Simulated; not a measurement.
Task: These are the eigenvalues of the occupied orbitals of an atom or ion with whole-number occupations (eV). Calculated with a radial shooting solver on a logarithmic mesh with Libxc functionals: scalar-relativistic Kohn-Sham, r2SCAN, spin-polarised, spherical densities, finite nucleus; meta-GGA in the generalised Kohn-Sham scheme; Fermi nuclear charge, rms radius of each element as measured or else 0.836 A^(1/3) + 0.57 fm.

1s down: -128842.7
1s up: -128842.7
2s up: -24532.48
2s down: -24532.47
2p up: -20072.09
2p down: -20072.07
3s up: -6297.759
3s down: -6296.567
3p up: -5068.069
3p down: -5066.814
3d up: -4065.424
3d down: -4064.462
4s up: -1655.788
4s down: -1655.226
4p up: -1253.381
4p down: -1253.027
4d up: -870.0149
4d down: -869.5651
4f up: -473.4960
4f down: -472.5094
5s up: -379.3396
5s down: -375.9516
5p up: -253.4724
5p down: -248.7480
5d up: -125.3604
5d down: -119.5767
6s up: -58.8761
6s down: -54.0467
6p up: -28.0454
6p down: -24.5652
5f up: -8.6983
7s up: -4.9319
7s down: -4.0071
6d up: -2.5188

Which element is it, and in what charge state? The configuration may be excited. Open shells, if any, are filled with parallel spins first.

Result: Z = 96, curium, charge 0: Cm in [Rn] 5f7 6d1 7s2. The list shows which subshells hold electrons but not how many an open one holds; the 1s level, -4734.9 hartree, gives Z - s = 97.3 by -(Z - s)^2/2, which with screening and relativity narrows Z to a few neighbours, and the depths of the outer levels then fix element, charge and occupations together.

The run behind this took 0.35 s (wall time) on one thread (processor not recorded).
